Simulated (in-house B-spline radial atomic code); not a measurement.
Successive ionisation energies of francium; each step leads to the configuration of the next row (after the last: [Xe] 4f14 5d3/2(1)). Dirac energy differences include first-order Breit, QED and recoil terms. NIST's values go from ground level to ground level; the uncertainty of those that are theory runs from under 0.1 % in few-electron ions to several per cent in heavy many-electron ones. Computed with an all-electron radial atomic-structure program (B-spline basis): Dirac-Hartree-Fock, jj configuration that fills j = l - 1/2 first, finite nuclei.

A number in brackets counts the electrons of a j subshell.

```json
{"ion": "Fr7+", "configuration": "[Xe] 4f14 5d10 6s2", "ionisation energy (eV)": "105.7", "tabulated value (eV)": "106", "tabulated kind": "tabulated theory", "computed minus tabulated (eV)": "-0.3", "highest orbital": "6s1/2", "largest mean radius (bohr)": "1.6217"}
{"ion": "Fr8+", "configuration": "[Xe] 4f14 5d10 6s1", "ionisation energy (eV)": "?", "tabulated value (eV)": "?", "tabulated kind": "tabulated theory", "computed minus tabulated (eV)": "?", "highest orbital": "?", "largest mean radius (bohr)": "?"}
{"ion": "Fr9+", "configuration": "[Xe] 4f14 5d10", "ionisation energy (eV)": "179.0", "tabulated value (eV)": "179", "tabulated kind": "tabulated theory", "computed minus tabulated (eV)": "0.0", "highest orbital": "5d5/2", "largest mean radius (bohr)": "1.0072"}
{"ion": "Fr10+", "configuration": "[Xe] 4f14 5d3/2(4) 5d5/2(5)", "ionisation energy (eV)": "?", "tabulated value (eV)": "?", "tabulated kind": "tabulated theory", "computed minus tabulated (eV)": "?", "highest orbital": "?", "largest mean radius (bohr)": "?"}
{"ion": "Fr11+", "configuration": "[Xe] 4f14 5d3/2(4) 5d5/2(4)", "ionisation energy (eV)": "222.8", "tabulated value (eV)": "222.1", "tabulated kind": "tabulated theory", "computed minus tabulated (eV)": "0.7", "highest orbital": "5d5/2", "largest mean radius (bohr)": "0.97617"}
{"ion": "Fr12+", "configuration": "[Xe] 4f14 5d3/2(4) 5d5/2(3)", "ionisation energy (eV)": "245.5", "tabulated value (eV)": "245", "tabulated kind": "tabulated theory", "computed minus tabulated (eV)": "0.5", "highest orbital": "5d5/2", "largest mean radius (bohr)": "0.96209"}
{"ion": "Fr13+", "configuration": "[Xe] 4f14 5d3/2(4) 5d5/2(2)", "ionisation energy (eV)": "268.6", "tabulated value (eV)": "269", "tabulated kind": "tabulated theory", "computed minus tabulated (eV)": "-0.4", "highest orbital": "5d5/2", "largest mean radius (bohr)": "0.94871"}
{"ion": "Fr14+", "configuration": "[Xe] 4f14 5d3/2(4) 5d5/2(1)", "ionisation energy (eV)": "292.3", "tabulated value (eV)": "293", "tabulated kind": "tabulated theory", "computed minus tabulated (eV)": "-0.7", "highest orbital": "5d5/2", "largest mean radius (bohr)": "0.93596"}
{"ion": "Fr15+", "configuration": "[Xe] 4f14 5d3/2(4)", "ionisation energy (eV)": "?", "tabulated value (eV)": "?", "tabulated kind": "tabulated theory", "computed minus tabulated (eV)": "?", "highest orbital": "?", "largest mean radius (bohr)": "?"}
{"ion": "Fr16+", "configuration": "[Xe] 4f14 5d3/2(3)", "ionisation energy (eV)": "348.9", "tabulated value (eV)": "349", "tabulated kind": "tabulated theory", "computed minus tabulated (eV)": "-0.1", "highest orbital": "5d3/2", "largest mean radius (bohr)": "0.89147"}
{"ion": "Fr17+", "configuration": "[Xe] 4f14 5d3/2(2)", "ionisation energy (eV)": "374.3", "tabulated value (eV)": "375", "tabulated kind": "tabulated theory", "computed minus tabulated (eV)": "-0.7", "highest orbital": "5d3/2", "largest mean radius (bohr)": "0.88074"}
```

(1) Fill in the row of Fr8+.

(2) Fill in the row of Fr10+.

(3) Fill in the row of Fr15+.

## Answers

(1) ionisation energy (eV): 120.4; tabulated value (eV): 120; computed minus tabulated (eV): 0.4; highest orbital: 6s1/2; largest mean radius (bohr): 1.5906.

(2) ionisation energy (eV): 200.6; tabulated value (eV): 200; computed minus tabulated (eV): 0.6; highest orbital: 5d5/2; largest mean radius (bohr): 0.99106.

(3) ionisation energy (eV): 324.0; tabulated value (eV): 324; computed minus tabulated (eV): 0.0; highest orbital: 5d3/2; largest mean radius (bohr): 0.90314.

Run times: 12 timed runs behind this took 0.94 to 3.1 s of wall time each (median 1.2 s), on one thread (processor not recorded).
